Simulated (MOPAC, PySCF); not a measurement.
CH3F3Si, SMILES `C[Si](F)(F)F`, neutral singlet in the gas phase. 

Cartesian coordinates (Å):
```xyz
8

C     -0.9838    -0.0258    -0.0918
Si     0.8343     0.0219     0.0779
F      1.3834     1.5039     0.0772
F      1.3141    -0.6514     1.4248
F      1.5526    -0.7409    -1.1053
H     -1.2955     0.4434    -1.0272
H     -1.3436    -1.0568    -0.0892
H     -1.4615     0.5057     0.7337
```
Charge 0, spin multiplicity 1.

All levels are single points at this geometry (r2SCAN-D4/def2-TZVP); Pople sets use spherical d functions. Orbital energies aren't observables, and empty levels follow the basis.

r2SCAN-D4/def2-TZVP in PySCF gives gap (eV) = 10.06.

Task: Estimate the gap (eV) from each of these levels: PBE-D3(BJ)/def2-TZVP in PySCF; M06-2X/6-31G* in PySCF; PBE/6-31G* in PySCF; PM3 in MOPAC; PM6 in MOPAC.

Result: 
```tsv
level	gap (eV)
PBE-D3(BJ)/def2-TZVP in PySCF	8.92
M06-2X/6-31G* in PySCF	14.16
PBE/6-31G* in PySCF	9.32
PM3 in MOPAC	12.15
PM6 in MOPAC	12.52
```
